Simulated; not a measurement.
Question: Coulomb parameter of the 4d shell of the ruthenium ion Ru3+ in the model configuration [Kr] 4d3.5 5s1.5, as a second difference U = [E(n + 0.5) + E(n - 0.5) - 2 E(n)] / (0.5)^2 with all orbitals relaxed. "Bare": the charge of the atom changes with n. "Screened": the 5s shell takes up the change at fixed total charge, which measures U(4d,4d) + U(5s,5s) - 2 U(4d,5s). Calculated with a radial shooting solver on a logarithmic mesh with Libxc functionals: scalar-relativistic Kohn-Sham, r2SCAN, spin-unpolarised, spherical densities, finite nucleus; meta-GGA in the generalised Kohn-Sham scheme; Fermi nuclear charge, rms radius 4.4809 fm. Estimate both.

Answer: U(bare) = 14.340 eV, U(screened by 5s) = 1.670 eV, against the Slater integral F0(4d,4d) = 17.863 eV with frozen orbitals.

Cost: 5 timed runs behind this took 0.19 to 0.2 s of wall time each (median 0.2 s), on one thread (processor not recorded).
